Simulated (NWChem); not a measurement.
```tsv
	SMILES	formula	geometry optimised at
A	[F][GeH2][F]	GeH2F2	PBE0/def2-SVP
B	[OH][HfH2][OH]	HfH4O2	PBE0/def2-SVP
C	[O]=[Hf]	HfO	PBE0-D3(BJ)/def2-TZVP
D	C[SiH]1O[SiH2]O1	CH6O2Si2	PBE-D3(BJ)/def2-SVP
```

### Question
Rank by vertical ionisation energy (ΔSCF), lowest first, as NWChem gives it at B3LYP/def2-SVP; def2 core potentials past Kr. Flexible species stand in one conformer each, which need not be the lowest.

### Answer
C (7.77 eV), B (9.80 eV), D (10.23 eV), A (12.49 eV)
